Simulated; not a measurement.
Several settings on one geometry of Cu(hfac)(PH3) (C5H4CuF6O2P) (that of the charge 0 singlet, PBE-D4/def2-SVP). The program on 2 threads of AMD EPYC 7R13 on a shared host and a share (18 GiB) of an NVIDIA H100 80GB HBM3; times are rough.

Cartesian coordinates in Å:
```
Cu -0.890 -1.503 0.264
O 1.019 -1.135 -0.076
C 1.457 0.044 -0.246
C 2.983 0.101 -0.488
F 3.319 -0.682 -1.533
F 3.638 -0.354 0.602
F 3.428 1.351 -0.746
C 0.739 1.258 -0.229
C -0.649 1.333 0.014
C -1.308 2.731 0.051
F -2.366 2.771 -0.784
F -0.459 3.722 -0.306
F -1.751 2.997 1.299
O -1.465 0.386 0.231
H 1.288 2.189 -0.404
P -1.973 -3.334 0.537
H -1.383 -4.451 1.216
H -2.399 -4.051 -0.628
H -3.231 -3.373 1.226
```

Totals from different functionals, basis sets or treatments of relativity can't be compared as stabilities.

Correlated methods freeze no core orbitals.

The spins typed aren't always the lowest for that charge.

Give the basis size and estimate the energy, ⟨S²⟩ and time of these runs.

```tsv
run	method	charge	state	further keys
1	ROHF, rpa/def2-TZVPP	0	triplet	fitting: {mean_field: def2-universal-jkfit}; electrons: all; scf: {lower_state_search: light}
2	RKS PBEsol/def2-TZVP	0	singlet	fitting: {mean_field: def2-universal-jkfit}; final_grid: {core_spheres: 5, valence_spheres: 4, degree: 11}; forces asked
3	UKS ωPBEh/def2-mTZVPP	-1	doublet	point_charges: [{charge: 2.00, position_ang: [7.119, 0.673, -0.817]}]; scf: {omitted_lower_state_checks: [starts]}
```


```tsv
run	functions	energy (Eh)	⟨S²⟩	wall time
1	565	-2922.7244	–	58 s
2	509	-2918.5558	–	10 s
3	367	-2923.7823	0.76	14 s
```

The highest occupied level of an anion often lies above zero with these methods, and sets without diffuse functions describe the outer electron poorly.
